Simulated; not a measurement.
Program: an electronic-structure code. Geometries: PBE0-D4/def2-TZVP. ΔE: electronic, gas phase. CCSD(T)/CBS is the MP2 limit (def2-TZVPP, def2-QZVPP) plus CCSD(T) − MP2 in def2-TZVPP, frozen cores. DFT in def2-TZVPP. B3LYP here is the variant with VWN-RPA as its local correlation; programs differ in this. def2 core potentials past Kr. For Sn outer-core shells are correlated without core-valence functions, which leaves a few kJ/mol of doubt a bond. One conformer a species, not always the lowest.

Consider the redistribution: `[SiH3][SiH2][SnH3]` + `Cl[SiH]1[CH2][AlH]1` → `[SiH3][SiH2][SiH]1[CH2][AlH]1` + `[Cl][SnH3]`.

Question: Is it downhill or uphill in electronic energy at CCSD(T)/CBS, and by how much? (Estimate.)

Answer: the program gave: Uphill: ΔE = +0.20 eV.

Question: What do these levels give: PBE-D4, r2SCAN-D4, PBE0-D4, ωB97M-V, PBE, r2SCAN, PBE0, B3LYP, MP2/def2-TZVPP, SCS-MP2/def2-QZVPP, MP2/CBS(def2), CCSD/CBS(def2)? (Estimate.)

Answer: the program gave: PBE-D4 0.16, r2SCAN-D4 0.16, PBE0-D4 0.17, ωB97M-V 0.23, PBE 0.17, r2SCAN 0.17, PBE0 0.17, B3LYP 0.19, MP2/def2-TZVPP 0.24, SCS-MP2/def2-QZVPP 0.21, MP2/CBS(def2) 0.25, CCSD/CBS(def2) 0.21 eV.

Largest T1 diagnostic among the species: 0.014.

In def2-TZVPP, CCSD(T) changes the Hartree–Fock value by +0.05 eV (the triples alone add −0.01 eV) and MP2 changes it by +0.10 eV.

Wall times of runs on species here (5 to 14 atoms): PBE-D4/def2-TZVPP single point (4 runs), 1.1 to 3.5 s each; B97M-V/def2-TZVPP single point (3 runs), 2.7 to 14 s each; MP2/def2-QZVPP single point (4 runs), 4.4 to 28 s each; PBE0-D4/def2-TZVP vibrational analysis (3 runs), 15 s to 2.4 min each. They ran on 2 to 4 threads of AMD EPYC 9R14 or Arm Neoverse V1 (where recorded). Some hosts were shared, and the program was a development build.
